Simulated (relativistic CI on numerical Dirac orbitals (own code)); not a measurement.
## Electric-dipole transitions in Og117+

Method of calculation: Dirac equation for one electron, model QED (radiative potential, 1s self-energy scaled to tabulated hydrogen-like ionisation energies) (own radial code, finite nucleus).

CI space: 1s, 2s, 2p, 3s, 3p, 3d, 4s, 4p, 4d, 4f, 5s, 5p, 5d, 5f, 5g, 6s, 6p, 6d. Levels of other configurations are missing.

```
λ vac (Å)           Lower           Upper   A (s⁻¹)  log gf  S velocity/length
   0.2792   2p ²P°1/2 [2]    3d ²D3/2 [7]  1.36e+16   -0.20               1.00
   0.4389   2p ²P°3/2 [4]    3d ²D5/2 [9]  1.21e+16    0.32               1.00
   0.7544    2s ²S1/2 [3]   2p ²P°3/2 [4]  1.95e+15   -0.18               1.00
   1.2013    3d ²D3/2 [7]  4f ²F°5/2 [14]  2.73e+15    0.55               1.00
   1.2023   3p ²P°3/2 [8]   4d ²D5/2 [15]  1.32e+15    0.23               1.00
   1.3025    3d ²D5/2 [9]  4f ²F°7/2 [16]  2.65e+15    0.73               1.00
   2.4357   3p ²P°1/2 [5]    3d ²D3/2 [7]  2.67e+14   -0.02               1.00
   2.5333    3s ²S1/2 [6]   3p ²P°3/2 [8]  3.24e+14    0.10               1.00
   2.5788   4d ²D3/2 [12]  5f ²F°5/2 [21]  4.77e+14    0.46               1.00
   2.5806  4p ²P°3/2 [13]   5d ²D5/2 [22]  2.63e+14    0.20               1.00
   2.7661  4f ²F°5/2 [14]   5g ²G7/2 [23]  8.27e+14    0.88               1.00
   2.7668   4d ²D5/2 [15]  5f ²F°7/2 [24]  5.00e+14    0.66               1.00
   2.8530  4f ²F°7/2 [16]   5g ²G9/2 [25]  8.22e+14    1.00               1.00
   4.7570  5p ²P°3/2 [20]   6d ²D5/2 [30]  7.56e+13    0.19               1.00
   5.9409  4p ²P°1/2 [10]   4d ²D3/2 [12]  7.83e+13    0.22               1.00
   6.1710   4s ²S1/2 [11]  4p ²P°3/2 [13]  7.77e+13    0.25               1.00
   11.911  5p ²P°1/2 [17]   5d ²D3/2 [19]  2.66e+13    0.35               1.00
   12.362   5s ²S1/2 [18]  5p ²P°3/2 [20]  2.48e+13    0.36               1.00
   21.020  6p ²P°1/2 [26]   6d ²D3/2 [28]  1.06e+13    0.45               1.00
   21.803   6s ²S1/2 [27]  6p ²P°3/2 [29]  9.68e+12    0.44               1.01
```

Terms are leading LS components. Brackets give the number of a level in order of energy, since labels repeat. The list gives strong lines, with weight on those to low levels. Levels whose partners in the same complex of configurations lie outside the list can be far off, and so can their lines. Rates are taken at the computed energies, electric ones in the length gauge. A velocity-to-length ratio far from 1 marks an uncertain rate.

The calculation behind this took 2.4 s on one thread (processor not recorded).
